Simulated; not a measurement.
Basis-set extrapolation for `BNCOC=C` (PBE0-D4/def2-TZVP geometry, frozen core). Multiplicity 1, RHF reference.

|  | def2-TZVPP | def2-QZVPP |
| --- | --- | --- |
| HF | -272.363251 | -272.376075 |
| MP2 correlation | -1.041342 | -1.113038 |
| CCSD(T) correlation | -1.131504 | not run |

Energies in hartree. Use E(X) = E(∞) + A·exp(−7.88·√X) for Hartree–Fock and E(X) = E(∞) + B·X^(−2.97) for correlation, with X = 3 and 4, and add CCSD(T) minus MP2 of the smaller set to the MP2 limit.

Question: What is the CCSD(T) energy at the basis-set limit?

Answer: HF limit: -272.376075 + (-0.012824) × 0.13774 = -272.37784. MP2 limit: -1.113038 + (-0.071696) × 0.74074 = -1.16615. Higher-order term: -1.131504 − (-1.041342) = -0.09016. Total: -273.63415 hartree, 366.0 kJ/mol below CCSD(T)/def2-TZVPP.

Wall-clock times of runs on this molecule (14 atoms): PBE0-D4/def2-TZVPP single point, 2.5 s; CCSD(T)/def2-TZVPP single point, 7.6 min. They ran on 4 threads of Intel Xeon Platinum 8488C. The hosts were shared with other jobs. The program was a development build.
